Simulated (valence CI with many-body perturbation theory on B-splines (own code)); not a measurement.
# E1 transitions of At70+

Method: relativistic CI+MBPT: five valence electrons over a frozen Dirac-Fock core [Ne], radial functions for each j: 11 s, 11 p, 10 d, 8 f, 5 g, 2 h, with the one-electron correlation potential Σ1 (screened to all orders), the two-electron term Σ2, the three-electron term Σ3, Breit, model QED; selected single and double excitations, second order for the rest, scaled by the run's own slope (own B-spline code, finite nucleus).

No measured spectrum was set against this ion. As an estimate, large intervals hold to a few tenths of a per cent, small ones and those within an open d or f shell to about a per cent. Among the levels kept, up to 3200 cm⁻¹ of a level comes from second order outside the variational space, and about a tenth of that is noise between levels of different J, which matters for small intervals.

Lines 101 to 150 of 573 in falling wavelength, among levels below 2224.2 eV, chosen from the strongest by gf and those to the six lowest levels. Wavelengths and rates use the calculated energies. Electric multipoles are in the length gauge, E1 and E2 with the static RPA response of the core. Weak lines are less certain than strong ones. Lines between different terms over intervals too small for the method are left out, as are lines whose strength nearly cancels. The highest levels of a list are the least certain.

Levels are named by their leading jj configuration (3d3/2^4 stands for four electrons in 3d with j = 3/2), which in mixed levels can hold well under half, so a name can repeat and another be missing. Letters in brackets count levels of one name in rising energy.

| λ vac (Å) | Upper | Lower | A (s⁻¹) | S (a.u.) with core polarisation | S without |
| --- | --- | --- | --- | --- | --- |
| 29.38 | (3s 3p1/2^2 3d5/2^2) J=9/2 | (3s 3p1/2^2 3p3/2 3d5/2) J=7/2 [b] | 1.29e+11 | 1.62e-02 | 1.64e-02 |
| 29.20 | (3s^2 3p3/2^2 3d5/2) J=1/2 | (3s^2 3p3/2^3) J=3/2 | 2.27e+11 | 5.59e-03 | 5.65e-03 |
| 29.17 | (3s^2 3p1/2 3d5/2^2) J=3/2 | (3s^2 3p1/2 3p3/2 3d5/2) J=1/2 | 2.72e+11 | 1.33e-02 | 1.35e-02 |
| 29.09 | (3s 3p1/2^2 3p3/2 3d5/2) J=3/2 [a] | (3s 3p1/2^2 3p3/2^2) J=3/2 | 1.53e+11 | 7.45e-03 | 7.53e-03 |
| 28.94 | (3s^2 3p1/2 3p3/2 3d5/2) J=3/2 [a] | (3s^2 3p1/2 3p3/2^2) J=5/2 | 4.38e+10 | 2.10e-03 | 2.12e-03 |
| 28.86 | (3s 3p1/2^2 3d5/2^2) J=7/2 | (3s 3p1/2^2 3p3/2 3d5/2) J=5/2 [b] | 5.67e+11 | 5.38e-02 | 5.44e-02 |
| 28.82 | (3s^2 3p1/2 3d5/2^2) J=9/2 | (3s^2 3p1/2 3p3/2 3d5/2) J=7/2 [b] | 7.21e+11 | 8.52e-02 | 8.61e-02 |
| 28.80 | (3s^2 3p1/2 3d5/2^2) J=7/2 | (3s^2 3p1/2 3p3/2 3d5/2) J=5/2 [b] | 8.20e+11 | 7.73e-02 | 7.82e-02 |
| 28.78 | (3s^2 3p1/2 3d5/2^2) J=5/2 | (3s^2 3p1/2 3p3/2 3d5/2) J=3/2 [b] | 2.91e+11 | 2.05e-02 | 2.07e-02 |
| 28.71 | (3s 3p1/2 3p3/2^2 3d5/2) J=7/2 [b] | (3s 3p1/2 3p3/2^3) J=5/2 | 7.29e+10 | 6.82e-03 | 6.89e-03 |
| 28.67 | (3s^2 3p1/2 3p3/2 3d5/2) J=5/2 [a] | (3s^2 3p1/2 3p3/2^2) J=5/2 | 2.21e+11 | 1.54e-02 | 1.56e-02 |
| 28.59 | (3s^2 3p3/2 3d3/2 3d5/2) J=3/2 [a] | (3s^2 3p3/2^2 3d3/2) J=1/2 | 1.49e+11 | 6.89e-03 | 6.97e-03 |
| 28.59 | (3s 3p1/2^2 3d5/2^2) J=3/2 | (3s 3p1/2^2 3p3/2 3d5/2) J=3/2 [b] | 1.97e+11 | 9.11e-03 | 9.21e-03 |
| 28.59 | (3s 3p1/2^2 3d3/2 3d5/2) J=3/2 [b] | (3s 3p1/2^2 3p3/2 3d3/2) J=1/2 [b] | 1.45e+11 | 6.68e-03 | 6.75e-03 |
| 28.53 | (3s^2 3p1/2 3d3/2 3d5/2) J=7/2 [a] | (3s^2 3p1/2 3p3/2 3d3/2) J=7/2 | 1.18e+11 | 1.08e-02 | 1.09e-02 |
| 28.53 | (3s^2 3p3/2 3d3/2 3d5/2) J=5/2 [b] | (3s^2 3p3/2^2 3d3/2) J=3/2 [a] | 1.24e+11 | 8.54e-03 | 8.63e-03 |
| 28.42 | (3s^2 3p3/2 3d3/2 3d5/2) J=3/2 [a] | (3s^2 3p3/2^2 3d3/2) J=3/2 [a] | 1.38e+11 | 6.26e-03 | 6.32e-03 |
| 28.38 | (3s 3p1/2^2 3d5/2^2) J=3/2 | (3s 3p1/2^2 3p3/2 3d5/2) J=5/2 [b] | 1.19e+11 | 5.39e-03 | 5.45e-03 |
| 28.23 | (3s^2 3p1/2 3d3/2 3d5/2) J=5/2 [b] | (3s^2 3p1/2 3p3/2 3d3/2) J=3/2 [b] | 4.79e+11 | 3.19e-02 | 3.22e-02 |
| 28.23 | (3s 3p1/2^2 3d3/2 3d5/2) J=7/2 [b] | (3s 3p1/2^2 3p3/2 3d3/2) J=5/2 [b] | 3.30e+11 | 2.93e-02 | 2.96e-02 |
| 28.18 | (3s^2 3p3/2 3d3/2 3d5/2) J=1/2 [a] | (3s^2 3p3/2^2 3d3/2) J=1/2 | 2.25e+11 | 4.97e-03 | 5.03e-03 |
| 28.16 | (3s 3p1/2^2 3d5/2^2) J=3/2 | (3s 3p1/2^2 3p3/2 3d5/2) J=1/2 | 2.64e+11 | 1.16e-02 | 1.18e-02 |
| 28.12 | (3s 3p1/2^2 3d3/2 3d5/2) J=1/2 | (3s 3p1/2^2 3p3/2 3d3/2) J=1/2 [b] | 3.83e+11 | 8.42e-03 | 8.51e-03 |
| 28.12 | (3s 3p1/2^2 3d5/2^2) J=9/2 | (3s 3p1/2^2 3p3/2 3d5/2) J=7/2 [a] | 5.10e+11 | 5.60e-02 | 5.65e-02 |
| 28.10 | (3s^2 3p1/2 3d5/2^2) J=5/2 | (3s^2 3p1/2 3p3/2 3d5/2) J=7/2 [b] | 1.69e+11 | 1.11e-02 | 1.12e-02 |
| 28.10 | (3s 3p1/2 3p3/2^2 3d5/2) J=3/2 [c] | (3s 3p1/2 3p3/2^3) J=1/2 | 1.38e+11 | 6.05e-03 | 6.11e-03 |
| 28.08 | (3s 3p1/2^2 3d3/2 3d5/2) J=5/2 [b] | (3s 3p1/2^2 3p3/2 3d3/2) J=3/2 [b] | 2.52e+11 | 1.66e-02 | 1.67e-02 |
| 28.06 | (3s^2 3p3/2 3d3/2 3d5/2) J=5/2 [b] | (3s^2 3p3/2^2 3d3/2) J=5/2 | 1.93e+11 | 1.27e-02 | 1.28e-02 |
| 28.06 | (3s^2 3p1/2 3p3/2 3d5/2) J=3/2 [a] | (3s^2 3p1/2 3p3/2^2) J=3/2 | 3.48e+11 | 1.52e-02 | 1.53e-02 |
| 28.03 | (3s 3p1/2 3p3/2^2 3d5/2) J=3/2 [b] | (3s 3p1/2 3p3/2^3) J=5/2 | 3.02e+11 | 1.31e-02 | 1.33e-02 |
| 27.88 | (3s^2 3p3/2 3d3/2 3d5/2) J=7/2 [b] | (3s^2 3p3/2^2 3d3/2) J=7/2 | 3.91e+11 | 3.35e-02 | 3.38e-02 |
| 27.85 | (3s 3p1/2 3p3/2^2 3d5/2) J=5/2 [a] | (3s 3p1/2 3p3/2^3) J=3/2 [a] | 1.52e+11 | 9.72e-03 | 9.83e-03 |
| 27.84 | (3s^2 3p3/2 3d3/2 3d5/2) J=5/2 [b] | (3s^2 3p3/2^2 3d3/2) J=7/2 | 8.66e+10 | 5.53e-03 | 5.59e-03 |
| 27.82 | (3s 3p1/2^2 3p3/2 3d5/2) J=5/2 [a] | (3s 3p1/2^2 3p3/2^2) J=5/2 | 3.72e+11 | 2.37e-02 | 2.39e-02 |
| 27.81 | (3s^2 3p1/2^2 3d5/2) J=5/2 | (3s^2 3p1/2^2 3p3/2) J=3/2 | 5.21e+11 | 3.32e-02 | 3.35e-02 |
| 27.81 | (3s 3p1/2^2 3d5/2^2) J=7/2 | (3s 3p1/2^2 3p3/2 3d5/2) J=7/2 [b] | 2.53e+11 | 2.15e-02 | 2.17e-02 |
| 27.80 | (3s^2 3p1/2 3p3/2 3d5/2) J=5/2 [a] | (3s^2 3p1/2 3p3/2^2) J=3/2 | 1.31e+11 | 8.31e-03 | 8.40e-03 |
| 27.70 | (3s 3p1/2 3p3/2^2 3d5/2) J=5/2 [c] | (3s 3p1/2 3p3/2^3) J=5/2 | 7.43e+10 | 4.67e-03 | 4.72e-03 |
| 27.69 | (3s 3p1/2 3p3/2^2 3d5/2) J=1/2 [c] | (3s 3p1/2 3p3/2^3) J=3/2 [b] | 3.61e+11 | 7.57e-03 | 7.65e-03 |
| 27.66 | (3s 3p1/2^2 3p3/2 3d5/2) J=1/2 | (3s 3p1/2^2 3p3/2^2) J=1/2 | 5.68e+11 | 1.19e-02 | 1.20e-02 |
| 27.65 | (3s^2 3p1/2 3d3/2 3d5/2) J=5/2 [a] | (3s^2 3p1/2 3p3/2 3d3/2) J=3/2 [a] | 3.53e+11 | 2.21e-02 | 2.23e-02 |
| 27.64 | (3s^2 3p1/2 3p3/2 3d5/2) J=3/2 [b] | (3s^2 3p1/2 3p3/2^2) J=1/2 | 5.39e+11 | 2.24e-02 | 2.27e-02 |
| 27.62 | (3s^2 3p3/2 3d3/2 3d5/2) J=3/2 [b] | (3s^2 3p3/2^2 3d3/2) J=3/2 [b] | 5.88e+11 | 2.44e-02 | 2.47e-02 |
| 27.62 | (3s^2 3p1/2 3d3/2 3d5/2) J=7/2 [a] | (3s^2 3p1/2 3p3/2 3d3/2) J=5/2 [a] | 4.48e+11 | 3.72e-02 | 3.76e-02 |
| 27.53 | (3s^2 3p1/2 3d3/2 3d5/2) J=3/2 [b] | (3s^2 3p1/2 3p3/2 3d3/2) J=3/2 [b] | 1.32e+11 | 5.43e-03 | 5.49e-03 |
| 27.51 | (3s 3p1/2 3p3/2^2 3d5/2) J=1/2 [c] | (3s 3p1/2 3p3/2^3) J=1/2 | 4.53e+11 | 9.32e-03 | 9.42e-03 |
| 27.50 | (3s 3p1/2^2 3d3/2 3d5/2) J=3/2 [b] | (3s 3p1/2^2 3p3/2 3d3/2) J=3/2 [b] | 2.82e+11 | 1.16e-02 | 1.17e-02 |
| 27.50 | (3s^2 3p1/2 3d3/2 3d5/2) J=9/2 | (3s^2 3p1/2 3p3/2 3d3/2) J=7/2 | 5.73e+11 | 5.88e-02 | 5.95e-02 |
| 27.46 | (3s^2 3p1/2 3d5/2^2) J=7/2 | (3s^2 3p1/2 3p3/2 3d5/2) J=5/2 [a] | 6.50e+10 | 5.31e-03 | 5.37e-03 |
| 27.46 | (3s 3p1/2^2 3d3/2 3d5/2) J=7/2 [a] | (3s 3p1/2^2 3p3/2 3d3/2) J=5/2 [a] | 4.13e+11 | 3.37e-02 | 3.41e-02 |

Timing: the calculation behind this needed 2.6 min of wall time on one thread of Arm Neoverse V1. The host was shared with other jobs.
